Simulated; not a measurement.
Results of a calculation; reference values are marked as such.
Hf3+, configuration [Xe] 4f14 5d1. Code: a radial shooting solver on a logarithmic mesh with Libxc functionals. Model: scalar-relativistic Kohn-Sham, r2SCAN, spin-unpolarised, spherical densities, finite nucleus; meta-GGA in the generalised Kohn-Sham scheme; Fermi nuclear charge, rms radius 5.347 fm.

Local quantities along the radius. ELF = 1/(1 + alpha^2) is the electron localisation function; alpha = (tau - tau_W)/tau_unif compares the Pauli kinetic energy density with that of the uniform gas. tau is taken from the large components.

```
   r/bohr * ELF (the largest magnitude, 0.999, reaches the edge; | marks zero)
 0.001444 |                                                      *
 0.001926 |                                                      *
 0.002569 |                                                      *
 0.003427 |                                                      *
 0.004607 |                                                      *
 0.006145 |                                                      *
 0.008196 |                                                     *
  0.01093 |                                                    *
   0.0147 |                                             *
   0.0196 |                             *
  0.02614 |                  *
  0.03487 |                      *
  0.04688 |                                    *
  0.06253 |                                       *
   0.0834 |                          *
   0.1112 |                  *
   0.1495 |                                  *
   0.1995 |                                      *
    0.266 |                *
   0.3548 |                       *
    0.477 |                                      *
   0.6363 |                              *
   0.8486 |                  *
    1.132 |                           *
    1.522 |                               *
     2.03 |              *
    2.707 | *
    3.611 *
    4.854 *
    6.474 *
```

On this mesh the ELF has minima near r = 0.026, 0.11, 0.31, 0.85 bohr, which separate the shells, and maxima near 0.054 (0.74), 0.17 (0.72), 0.48 (0.71), 1.3 (0.59).

Time and hardware: the calculation behind this needed 0.17 s (wall time) on one thread (processor not recorded).
